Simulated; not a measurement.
Problem. The mean radii <r> (bohr) of the occupied orbitals of an atom or ion are listed with their occupations. Calculated with a radial shooting solver on a logarithmic mesh with Libxc functionals: non-relativistic Kohn-Sham, LB94 model potential, spin-polarised, spherical densities, point nucleus.

orbital  occ.      <r>
1s up       1  0.01590
1s down     1  0.01590
2s down     1  0.06646
2s up       1  0.06646
2p down     3  0.05600
2p up       3  0.05600
3s up       1   0.1650
3s down     1   0.1650
3p up       3   0.1563
3p down     3   0.1563
3d up       5   0.1352
3d down     5   0.1352
4s up       1   0.3506
4s down     1   0.3507
4p up       3   0.3493
4p down     3   0.3494
4d up       5   0.3440
4d down     5   0.3442
4f up       7   0.3278
4f down     7   0.3280
5s up       1   0.7183
5s down     1   0.7164
5p up       3   0.7472
5p down     3   0.7448
5d up       5   0.8258
5d down     5   0.8212
6s up       1    1.609
6s down     1    1.636
6p up       3    1.809
6p down     3    1.872
5f up       7    1.176
7s up       1    3.997

Name the element and its charge. Open shells, if any, are filled with parallel spins first.

Solution. Z = 95, americium, charge +1: Am+ in [Rn] 5f7 7s1. The 1s radius gives Z: for a bare nucleus <r> = 1.5/Z, 0.01579 bohr for Z = 95, and screening makes it slightly larger (0.01590 here). The occupations add up to 94, and the charge is Z minus that.

Time and hardware: the run behind this took 0.29 s of wall time on one thread (processor not recorded).
